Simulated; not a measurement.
Level of theory: frozen-core SC-NEVPT2@CASSCF(6e,6o)/aug-cc-pVTZ // PBE0-D3(BJ)/def2-TZVPD run with an electronic-structure code.

Input:
```yaml
crystal:
  periodic: [false, false, false]
  atoms:
    - { symbol: B, position_ang: [1.97261, -0.360589, -0.177092] }
    - { symbol: B, position_ang: [0.493016, 0.282125, -0.291413] }
    - { symbol: Si, position_ang: [-1.417601, 0.298713, 0.102399] }
    - { symbol: H, position_ang: [2.963599, 0.114542, -0.703112] }
    - { symbol: H, position_ang: [2.209212, -1.381031, 0.451928] }
    - { symbol: H, position_ang: [-1.880302, 1.547805, 0.812431] }
    - { symbol: H, position_ang: [-2.053775, -0.789466, 0.960314] }
    - { symbol: H, position_ang: [-2.291476, 0.258656, -1.127722] }
basis:
  gaussian: { orbitals: aug-cc-pVTZ }
correlation:
  method: sc_nevpt2
  active_space: { window: { electrons: 6, orbitals: 6 } }
total_charge: -1
magnetization:
  spin_polarized: false
  initial_magnetization: 2
```

Output:

```
Functional definition: HF
1437 factors; integrals over basis functions are off by at most 1.1e-3 eV
mean field evaluation 1: about -9280.9269 eV, gradient 1.8e1 eV
mean field evaluation 2: about -9280.9319 eV, gradient 1.8e1 eV
mean field evaluation 4: about -9282.5791 eV, gradient 5.1e0 eV
mean field evaluation 8: about -9283.2167 eV, gradient 7.9e-1 eV
mean field evaluation 16: about -9283.2286 eV, gradient 3.2e-2 eV
mean field -9283.22862588 eV, -341.1523596026 hartree, gradient 2.7e-6 eV, S^2 2.000000; 1 other end points of the search recorded, 0 dependent functions left out
reference -9283.22862588 eV, -341.1523596026 hartree; 16, 14 occupied and 241, 243 virtual orbitals, 1437 factors
state -9283.99980372 eV, -341.1806998657 hartree
state -9283.99980372 eV, -341.1806998657 hartree; corrected -9292.11364935 eV, -341.4788781929 hartree
state -9283.88504446 eV, -341.1764825408 hartree
state -9283.88504446 eV, -341.1764825408 hartree; corrected -9292.09807602 eV, -341.4783058834 hartree
state -9283.99980372 eV, -341.1806998657 hartree; corrected -9292.11364935 eV, -341.4788781929 hartree
2 active orbitals were swapped for others, from the solution at -9283.88502711 eV, -341.1764819031 hartree to that at -9283.96101205 eV, -341.1792742980 hartree; typed "places" are swapped only where nearly empty or full, and so, without "given_window_search", are "orbital_numbers", "shells" and a window whose orbitals a file names under [Active]
2 active orbitals were swapped for others, from the solution at -9283.96101205 eV, -341.1792742980 hartree to that at -9283.99980234 eV, -341.1806998148 hartree; typed "places" are swapped only where nearly empty or full, and so, without "given_window_search", are "orbital_numbers", "shells" and a window whose orbitals a file names under [Active]
Total energy: -9292.11364935 eV, -341.4788781929 hartree
```
